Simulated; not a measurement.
Values are calculated unless marked as measured or tabulated.
Species: Bh12+. Configuration: [Rn] 5f8 7p1 (not the ground configuration). Level of theory: Dirac Kohn-Sham, BLYP, spin-unpolarised, spherical densities, point nucleus; open shells fill j = l - 1/2 first (a radial shooting solver on a logarithmic mesh with Libxc functionals).

Radial electron density D(r) = 4 pi r^2 rho(r):

```
   r/bohr * D(r) (the largest magnitude, 216, reaches the edge; | marks zero)
 0.001572 |                      *
 0.001831 |                         *
 0.002131 |                            *
 0.002461 |                                *
 0.002865 |                                   *
 0.003336 |                                       *
 0.003883 |                                          *
 0.004521 |                                            *
 0.005263 |                                              *
 0.006127 |                                              *
 0.007075 |                                              *
 0.008237 |                                             *
 0.009589 |                                           *
  0.01116 |                                         *
    0.013 |                                       *
  0.01513 |                                       *
  0.01761 |                                         *
  0.02034 |                                            *
  0.02368 |                                                *
  0.02757 |                                                    *
  0.03209 |                                                      *
  0.03736 |                                                     *
  0.04349 |                                                 *
  0.05063 |                                              *
  0.05848 |                                            *
  0.06808 |                                              *
  0.07925 |                                                   *
  0.09226 |                                                      *
   0.1074 |                                                    *
    0.125 |                                             *
   0.1456 |                                      *
   0.1681 |                                    *
   0.1957 |                                       *
   0.2278 |                                         *
   0.2652 |                                      *
   0.3088 |                             *
   0.3595 |                    *
   0.4185 |                *
   0.4833 |               *
   0.5626 |              *
    0.655 |            *
   0.7625 |         *
   0.8877 |      *
    1.033 |    *
    1.203 |  *
    1.389 | *
    1.617 |*
    1.883 *
    2.192 *
    2.552 *
    2.971 *
    3.459 *
    3.994 *
     4.65 *
```

D(r) has 4 maxima, at r = 0.00628, 0.0331, 0.0953, 0.228 bohr, and minima at 0.0144, 0.0585, 0.165 bohr, inside which lie 2.20, 10.66, 30.33 electrons.

The run behind this took 0.21 s (wall time) on one thread (processor not recorded).
